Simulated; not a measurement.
Program: an electronic-structure code.

The input (input.yaml):

```yaml
accuracy: low
crystal:
  lattice:
    - [0.0, 5.43, 5.43]
    - [5.43, 0.0, 5.43]
    - [5.43, 5.43, 0.0]
  atoms:
    - { symbol: Si, position: [-0.06040088, 0.01636606, 0.03354825] }
    - { symbol: Si, position: [0.18042744, 0.09843573, 0.07253656] }
    - { symbol: Si, position: [0.12258459, -0.05459906, 0.44530472] }
    - { symbol: Si, position: [0.00254025, 0.18598634, 0.6581166] }
    - { symbol: Si, position: [-0.00702206, 0.47383878, -0.0174296] }
    - { symbol: Si, position: [0.04202487, 0.64825838, 0.12782339] }
    - { symbol: Si, position: [-0.00570649, 0.53128973, 0.47869812] }
    - { symbol: Si, position: [0.17700298, 0.58325177, 0.59777386] }
    - { symbol: Si, position: [0.55480459, -0.02368858, -0.01751106] }
    - { symbol: Si, position: [0.53071939, 0.19016294, 0.15355771] }
    - { symbol: Si, position: [0.50577322, 0.01315616, 0.5474852] }
    - { symbol: Si, position: [0.72895686, 0.10293069, 0.6143823] }
    - { symbol: Si, position: [0.43018589, 0.56498968, -0.01513091] }
    - { symbol: Si, position: [0.60432079, 0.61020439, 0.13210824] }
    - { symbol: Si, position: [0.53928294, 0.46967733, 0.49105852] }
    - { symbol: Si, position: [0.60900681, 0.65205531, 0.61488118] }
    - { symbol: B, position: [0.29378346, 0.08186331, 0.43452665], spin: 1.0 }
magnetization:
  spin_polarized: true
basis:
  ecutwfc: 420.0
kpoints:
  mp_grid: { grid: [2, 2, 2] }
hamiltonian:
  xc: pbesol
  pseudopotentials: { kind: paw, paw: { folder: soft_1 } }
scf:
  occupations: { method: fermi_dirac, width: 0.05 }
  lower_state_search: "off"
  max_iter: 3
md:
  timestep: 1
  n_steps: 25
  ensemble: nvt_nose_hoover
  temperature: 840.0
  initial_velocities: maxwell_boltzmann
  seed: 39326
  nose_hoover: { tau: 50.0, chain_length: 3 }
```

Launched with:

```bash
$ dft run input.yaml --threads 1 --pin off --max-ram 3072MiB --backend cpu --events-out ev --progress --plain --runs-dir out
```

Question: What does the program answer?

Answer: No converged result was reached.

```
[...]
Error: did not converge after 3 iterations: dr2 = 4.87e-1 (threshold 1.00e-7), under the density mixer `msr1`, which `scf.mixing.algorithm: auto` chose by the deck's other keys (type `scf.mixing.algorithm: msr1` to keep it); raise `scf.max_iter`, which need not help a stalled SCF, or adjust the mixing (`scf.mixing`) or, under a smearing, its width (`scf.occupations.width`, in either direction: another width is another result); this run sums exchange and correlation on more points than the dense …
```

The run behind this (17 atoms in its input, 3 SCF iterations) lasted 2.8 s of wall time on one thread of AMD EPYC 9R45 (Zen 5), with a peak memory of 0.66 GiB. The host was shared, and the program was a development build.
